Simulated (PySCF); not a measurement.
# C6H18Al2: core ionisation energies

Compound: (Me2Al-mu-Me)2, C6H18Al2.
Geometry (PBE0-D3(BJ)/def2-SVP, Å), atoms numbered from 1 in this order:
```
atom  x, y, z in Å
Al1   -0.0236   -1.1393    0.6147
C2    -1.6467   -1.9639    1.3415
C3     1.7511   -1.9703    0.7343
C4     0.0398    0.8077    1.4944
Al5    0.0279    1.1421   -0.6199
C6    -1.5517    2.2596   -0.9313
C7     1.8360    1.6362   -1.2023
C8    -0.4879   -0.7638   -1.4406
H9    -2.5470   -1.3533    1.1610
H10   -1.5714   -2.1215    2.4308
H11   -1.8280   -2.9549    0.8915
H12    2.5326   -1.3806    0.2268
H13    2.0708   -2.0929    1.7836
H14    1.7603   -2.9775    0.2838
H15   -0.9575    1.0277    1.9049
H16    0.6032    0.2611    2.2744
H17    0.5970    1.7633    1.4650
H18   -1.4375    3.2557   -0.4708
H19   -2.4709    1.8118   -0.5186
H20   -1.7243    2.4281   -2.0079
H21    2.1580    2.5970   -0.7652
H22    2.5918    0.8834   -0.9226
H23    1.8915    1.7566   -2.2982
H24   -0.0533   -0.3096   -2.3512
H25   -1.5795   -0.7925   -1.5781
H26   -0.1220   -1.8043   -1.5301
```

The calculation used PySCF 2.14.0, delta-SCF UKS SCAN, pcX-2 on the ionised atom, pcseg-1 elsewhere, spin-free X2C. Binding energies are ΔSCF values: E(core-ionised, relaxed orbitals) − E(ground state) at a fixed geometry, referred to the vacuum level.

Problem. Give the core binding energies atom by atom.

Solution. 
```csv
atom(s),bonded to,level,binding energy (eV),above the level's lowest (eV),count
Al1/Al5,4 C,Al 1s,1565.67,0.00,2
C4/C8,3 H and 2 Al,C 1s,290.20,+0.91,2
C2/C3/C6/C7,3 H and Al,C 1s,289.29,0.00,4
```

Lowest listed C 1s: C2/C3/C6/C7, bonded to 3 H and Al. Highest, 0.91 eV above it: C4/C8, bonded to 3 H and 2 Al.

Problem. Express the binding energy of Al 1s of Al1/Al5 in atomic units and per mole.

Solution. 1565.67 eV = 57.5373 Eh = 151064 kJ/mol.

Problem. Which effective nuclear charge Zeff reproduces each element's mean 1s value in the hydrogen-like formula E = 13.606 eV × Zeff²?

Solution. C (Z = 6): mean 289.6 eV, Zeff = 4.61, Z − Zeff = 1.39; Al (Z = 13): mean 1565.7 eV, Zeff = 10.73, Z − Zeff = 2.27. Means run over the listed sites, weighted by atom count.

Topologically equivalent atoms share the value of their first member; where this conformer doesn't relate them by symmetry, their own values could differ. Isolated species at its PBE0-D3(BJ)/def2-SVP geometry, gas phase.

The PySCF run behind this (26 atoms in its input) needed 51 s on 2 threads of Intel Xeon Platinum 8488C, with a peak memory of 1.2 GiB. The host was shared with other jobs, which can slow a run.
